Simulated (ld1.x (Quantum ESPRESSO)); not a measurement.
# Logarithmic derivatives: francium (Fr), TM semilocal

| Property | Result |
| --- | --- |
| Element | francium (Fr) |
| Generator | ld1.x (Quantum ESPRESSO) 7.5 |
| Type | norm-conserving Troullier–Martins (semilocal form) |
| Functional | LDA (PZ) |
| Relativity | scalar-relativistic |
| Frozen core | [Xe] 4f14 5d10 |
| Valence charge | 9 |
| Reference configuration | 6s2 6p6 6d0.5 7s0.5 7p0 |
| Partial waves | 6s (bound): rc 2.95 bohr; 6d (bound): rc 4.20 bohr; 6p (bound): rc 3.80 bohr |
| Local potential | the p channel |
| Core correction | a·sin(br)/r model core inside 3.05 bohr |

Occupied shells without a wave of their own: 7s. They enter only through the test configuration that unscreens the potential, and ld1.x also counts them in the model core charge.

The phase is arctan(r·u′/u) with u = r·R(r), unwrapped; energies in Ry, scanned from -4 to 5 Ry. A pole is an energy at which the radial function vanishes at the test radius. The pseudo phase is shifted by a multiple of π to meet the all-electron one at the reference energy, and phase errors are pseudo minus all-electron; the curves can meet again beyond the range given. Levels narrower than the energy grid can be missing from the lists of poles. n/a: not evaluated, since a narrow level or a reset projector energy made the automatic matching unsafe.

| channel | radius (bohr) | reference energy (Ry) | poles, all-electron | poles, pseudo | unbroken range about the reference energy with phases within 0.05 rad | phase error 1 Ry above the reference energy (rad) |
| --- | --- | --- | --- | --- | --- | --- |
| s | 4.55 | -2.13 | 0.63, 3.82 | -2.22, 0.11, 2.35 | n/a | n/a |
| p | 4.55 | -0.93 | -0.88, 1.41, 4.86 | -0.99, 1.05, 3.85 | not even at the reference energy | -0.515 |
| d | 4.55 | -0.04 | 0.40, 2.76 | 0.29, 2.52 | not even at the reference energy | -0.122 |

A Bessel basis up to 400 Ry misses an occupied level by 0.14 Ry, so cutoffs and ghosts were not judged. The potential misses its own reference levels by up to 1.5 eV, so it is not fit for use. ld1.x takes every shell without a wave as core, so the model core holds the 7s electrons as well and exchange and correlation see them twice. This cancels in the reference configuration, but the file is broken for other ones, and its errors say nothing about a proper core correction.

Phases in the s channel:

```
E (Ry)  all-electron   pseudo
 -4.00         1.455    1.454
 -3.76         1.451    1.449
 -3.52         1.446    1.444
 -3.28         1.441    1.439
 -3.04         1.435    1.432
 -2.80         1.428    1.425
 -2.56         1.419    1.415
 -2.32         1.405    1.391
 -2.08        -1.713   -1.736
 -1.84        -1.748   -1.756
 -1.60        -1.768   -1.777
 -1.36        -1.792   -1.805
 -1.12        -1.826   -1.849
 -0.88        -1.879   -1.928
 -0.64        -1.981   -2.131
 -0.40        -2.247   -3.235
 -0.16        -3.354   -4.462
  0.08        -4.343   -4.697
  0.32        -4.587   -4.811
  0.56        -4.690   -4.920
  0.80        -4.756   -5.114
  1.04        -4.813   -5.869
  1.28        -4.877   -7.293
  1.52        -4.972   -7.620
  1.76        -5.177   -7.734
  2.00        -5.949   -7.796
  2.24        -7.226   -7.838
  2.48        -7.565   -7.873
  2.72        -7.686   -7.906
  2.96        -7.748   -7.943
  3.20        -7.789   -7.992
  3.44        -7.818   -8.076
  3.68        -7.842   -8.287
  3.92        -7.863   -9.366
  4.16        -7.883  -10.555
  4.40        -7.903  -10.782
  4.64        -7.927  -10.867
  4.88        -7.956  -10.913
```

The calculation behind this needed 3.4 s of wall time on one thread (processor not recorded).
